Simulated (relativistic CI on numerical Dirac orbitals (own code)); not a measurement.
What each ingredient does to the levels of Mt LXXXIII

Base calculation: Dirac-Coulomb-Breit CI, orbitals from a KLI potential per configuration, model QED (radiative potential, 1s self-energy scaled to tabulated hydrogen-like ionisation energies), unscaled Slater integrals.

Configurations in the expansion (outside the closed core [Ne]): 3s2.3p6.3d9, 3s2.3p5.3d10, 3s.3p6.3d10, 3s2.3p6.3d8.4s, 3s2.3p6.3d8.4p, 3s2.3p6.3d8.4d, 3s2.3p4.3d10.4s, 3s2.3p5.3d9.4s, 3s2.3p6.3d8.4f, 3s2.3p6.3d7.4s2, 3s2.3p4.3d10.4p, 3s2.3p5.3d9.4p, 3s2.3p4.3d10.4d, 3s2.3p6.3d7.4s.4p, 3s.3p5.3d10.4s, 3s2.3p6.3d7.4s.4d, 3s2.3p5.3d9.4d, 3s2.3p6.3d8.5s, 3s2.3p6.3d7.4p2, 3s2.3p5.3d8.4s2, 3s2.3p5.3d9.4f, 3s2.3p6.3d8.5p, 3s.3p5.3d10.4p, 3s2.3p6.3d7.4p.4d, 3s.3p6.3d9.4s, 3s2.3p6.3d8.5d, 3s2.3p5.3d8.4s.4p, 3s2.3p6.3d8.5f, 3s.3p5.3d10.4d, 3s2.3p6.3d8.5g, 3s2.3p6.3d7.4d2, 3s2.3p5.3d8.4s.4d, 3s2.3p5.3d8.4p2, 3s.3p6.3d9.4p, 3p6.3d10.4s, 3s2.3p4.3d9.4s2. Levels of other configurations are missing.

Variants: (1) Breit term removed. Shifts of the energy above 3s2.3p6.3d9 2D_5/2, in eV, for the lowest level and the first level of each name with at least 55 % of one term (blank where a level changes its place among those of its configuration and J or its character, or is not in the variant):

| Level | Base | Δ(1) |
| --- | --- | --- |
| 3s2.3p6.3d9 2D_5/2 | 0.00 | 0.00 |
| 3s2.3p6.3d9 2D_3/2 | 420.26 | +6.30 |
| 3s2.3p5.3d10 2P°_3/2 | 1073.69 | +9.09 |
| 3s2.3p5.3d10 2P°_1/2 | 3418.29 | +32.46 |
| 3s2.3p6.3d8.4s 4F_9/2 | 3841.98 | +3.90 |
| 3s2.3p6.3d8.4s 2F_7/2 | 3847.74 | +3.41 |
| 3s.3p6.3d10 2S_1/2 | 3873.08 | +13.03 |
| 3s2.3p6.3d8.4p 2P°_1/2 | 4088.28 | -8.52 |
| 3s2.3p6.3d8.4s 4F_7/2 | 4262.56 | +9.41 |
| 3s2.3p6.3d8.4s 4F_5/2 | 4264.43 | +8.87 |
| 3s2.3p6.3d8.4s 2G_9/2 | 4284.65 | +12.24 |
| 3s2.3p6.3d8.4s 2G_7/2 | 4286.54 | +11.55 |
| 3s2.3p6.3d8.4s 2P_1/2 | 4293.15 | +5.65 |
| 3s2.3p6.3d8.4p 2H°_9/2 | 4476.07 | +6.58 |
| 3s2.3p6.3d8.4s 4F_3/2 | 4693.02 | +15.00 |
| 3s2.3p5.3d9.4s 4F°_9/2 | 4875.27 | +11.00 |
| 3s2.3p6.3d8.4p 4G°_11/2 | 4892.98 | +6.57 |
| 3s2.3p5.3d9.4s 4D°_7/2 | 4937.84 |  |
| 3s2.3p5.3d9.4s 2P°_1/2 | 4958.67 | +8.08 |

At this charge energies of transitions that change n are usually good to better than 1 %, and those within a shell (Δn = 0) to a few per cent.

Ionisation energy from the two ground configurations alone: base 11659.1 eV; Breit term removed 11673.6 eV. The NIST ASD value (theoretical) is 11660 eV.

LS names give the leading component of a level, which can be under half, so a name can repeat, a term be missing and a line seem to break the LS rules.

Time and hardware: of two timed runs behind this, the shorter took 4.4 s of wall time and the longer 6.2 s, on one thread (processor not recorded).
